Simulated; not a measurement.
Isoelectronic series with 70 electrons, all held in the configuration [Xe] 4f14 6s2, which need not be the ground one along the series. Method: Dirac Kohn-Sham, PBE, spin-unpolarised, spherical densities, point nucleus; computed with a radial shooting solver on a logarithmic mesh with Libxc functionals. Total energies (hartree) and orbital eigenvalues (hartree) (* marks an orbital that is empty in some or all of the ions):

ion    E (hartree)     6p1/2*     5d5/2*     5d3/2*      6s1/2      4f7/2      4f5/2      5p3/2
Lu+    -14580.8950   -0.25725   -0.33094   -0.34721   -0.40594   -0.65251   -0.70853   -1.41201
Os6+   -17272.5665   -2.11609   -3.04037   -3.10743   -2.48958   -5.14365   -5.24790   -4.82957
Tl11+  -20251.0024   -4.99612   -7.08153   -7.22318   -5.58145  -11.68033  -11.85317   -9.56583
Rn16+  -23532.0214   -8.78967  -12.27254  -12.51970   -9.58939  -19.97865  -20.24549  -15.47115
Pa21+  -27136.3709  -13.47922  -18.55311  -18.94369  -14.50097  -29.93263  -30.32426  -22.50074
Cm26+  -31090.8586  -19.07841  -25.89389  -26.47353  -20.33318  -41.48641  -42.03948  -30.63777
Md31+  -35430.6473  -25.62108  -34.27828  -35.10122  -27.12315  -54.60420  -55.36161  -39.87733
Sg36+  -40203.1977  -33.16039  -43.69573  -44.82566  -34.92800  -69.25893  -70.27025  -50.22047
Rg41+  -45475.2640  -41.77351  -54.13832  -55.64920  -43.83029  -85.42647  -86.74819  -61.67109
Lv46+  -51346.3306  -51.57309  -65.59827  -67.57506  -53.95067  -103.0811  -104.7768  -74.23334

5d5/2 drops below 6s1/2 between Lu+ and Os6+. 5d3/2 drops below 6s1/2 between Lu+ and Os6+. 4f7/2 drops below 5p3/2 between Lu+ and Os6+. 4f5/2 drops below 5p3/2 between Lu+ and Os6+.

Timing: 10 timed runs behind this took 0.19 to 0.3 s of wall time each (median 0.24 s), on one thread (processor not recorded).
